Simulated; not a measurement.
Species: the gold ion Au4+. Configuration: [Xe] 4f14 5d7 (the NIST ground configuration). Calculated with a radial shooting solver on a logarithmic mesh with Libxc functionals: Dirac Kohn-Sham, PBE, spin-unpolarised, spherical densities, finite nucleus; open shells fill j = l - 1/2 first; Fermi nuclear charge, rms radius 5.4371 fm.

Unscreened Slater integrals over Kohn-Sham orbitals (eV). Large and small components are both included. Empty in this configuration: 6s1/2.

F0(5d5/2,5d5/2): 17.513
F2(5d5/2,5d5/2): 9.2326
F4(5d5/2,5d5/2): 6.1728
F0(5d5/2,5d3/2): 17.754
F2(5d5/2,5d3/2): 9.3510
G2(5d5/2,5d3/2): 9.3387
G4(5d5/2,5d3/2): 6.2453
F0(5d5/2,5p3/2): 19.526
F2(5d5/2,5p3/2): 9.9200
G1(5d5/2,5p3/2): 12.125
G3(5d5/2,5p3/2): 7.5474
F0(5d5/2,5p1/2): 20.067
G3(5d5/2,5p1/2): 6.9489
F0(5d5/2,6s1/2): 13.065
G2(5d5/2,6s1/2): 3.1280
F0(5d3/2,5d3/2): 18.007
F2(5d3/2,5d3/2): 9.4892
F0(5d3/2,5p3/2): 19.883
F2(5d3/2,5p3/2): 10.213
G1(5d3/2,5p3/2): 12.660
G3(5d3/2,5p3/2): 7.8802
F0(5d3/2,5p1/2): 20.464
G1(5d3/2,5p1/2): 11.810
F0(5d3/2,6s1/2): 13.144
G2(5d3/2,6s1/2): 2.9119
F0(5p3/2,5p3/2): 22.613
F2(5p3/2,5p3/2): 12.220
F0(5p3/2,5p1/2): 23.548
G2(5p3/2,5p1/2): 12.386
F0(5p3/2,6s1/2): 13.696
G1(5p3/2,6s1/2): 1.3055
F0(5p1/2,5p1/2): 24.662
F0(5p1/2,6s1/2): 13.863
G1(5p1/2,6s1/2): 1.0496
F0(6s1/2,6s1/2): 11.294

Run time: the run behind this took 0.16 s (wall time) on one thread (processor not recorded).
